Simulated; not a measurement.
Reaction (ligand exchange at a Ga–C bond): `[CH3][Ga]([SH])[CH2]F` + HBr → `[CH3][Ga]([SH])[Br]` + `CF`

Program: an electronic-structure code. Geometries: PBE0-D4/def2-TZVP. ΔE: electronic, gas phase. CCSD(T)/CBS adds triple-zeta CCSD(T) − MP2 to the extrapolated MP2 energy (def2 sets, frozen cores). This one scheme is used for every species. Functionals use def2-TZVPP. For Br, Ga outer-core shells are correlated without core-valence functions, which leaves a few kJ/mol of doubt a bond. Scalar relativity is left out up to krypton. Each species was taken in one conformer, which may not be the lowest.

`[CH3][Ga]([SH])[CH2]F`:

```xyz
11

C    -0.826    0.042    1.535
Ga    0.080    0.319   -0.178
S     0.427    2.353   -0.980
C     0.777   -1.120   -1.363
F     0.526   -2.375   -0.812
H    -0.145   -0.446    2.236
H    -1.682   -0.623    1.398
H    -1.170    0.980    1.971
H    -0.154    2.979    0.057
H     0.309   -1.084   -2.352
H     1.858   -1.025   -1.512
```

HBr:

Cartesian coordinates in Å:
```
Br 0.133 0.600 0.355
H -0.133 -0.600 -0.355
```

`[CH3][Ga]([SH])[Br]`:

Cartesian coordinates in Å:
```
C 0.080 -0.196 -1.426
Ga 0.075 0.169 0.489
S -1.211 -0.828 1.961
Br 1.496 1.755 1.362
H 1.077 -0.519 -1.731
H -0.645 -0.969 -1.680
H -0.160 0.719 -1.970
H -0.712 -0.130 2.995
```

`CF`:

Z-matrix (Å, degrees):
```
C
F 1 1.376
H 1 1.092 2 109.1
H 1 1.092 2 109.1 3 -120.0
H 1 1.092 2 109.1 3 120.0
```

CCSD(T)/CBS gives -166.1 kJ/mol.

(1) Another level gave -192.8 kJ/mol. Which?
A. PBE/def2-TZVPP
B. MP2/def2-TZVPP
C. ωB97M-V/def2-TZVPP
D. HF/def2-TZVPP

Largest T1 diagnostic among the species: 0.012.

Answers

(1) D. HF/def2-TZVPP -192.8, ωB97M-V -164.8, MP2/def2-TZVPP -172.2, PBE -159.0 kJ/mol.

From PBE to PBE0 (25 % exact exchange), in def2-TZVPP and without D4, ΔE moves by −8.9 kJ/mol. In def2-TZVPP, CCSD(T) changes the Hartree–Fock value by +26.9 kJ/mol (the triples alone add +1.9 kJ/mol) and MP2 changes it by +20.6 kJ/mol.

CCSD(T)/CBS has its own doubt, a few kJ/mol and more with outer-core shells, so smaller differences from it don't rank the levels.

Wall times of runs on species here (2 to 11 atoms): PBE0-D4/def2-TZVPP single point (4 runs), 0.5 to 3.7 s each; B97M-V/def2-TZVPP single point (3 runs), 1.4 to 6 s each; wB97M-V/def2-TZVPP single point (4 runs), 1.5 to 14 s each; PBE0-D4/def2-TZVP vibrational analysis (3 runs), 3.5 s to 1.8 min each; PBE0-D4/def2-TZVP relaxation (4 runs), 2.5 to 86 s each; CCSD(T)/def2-TZVPP single point (4 runs), 0.89 s to 4.8 min each. They ran on 2 to 4 threads of various AMD EPYC, Arm Neoverse and Intel Xeon processors (where recorded). Some hosts were shared, so the times are rough. The program was a development build.
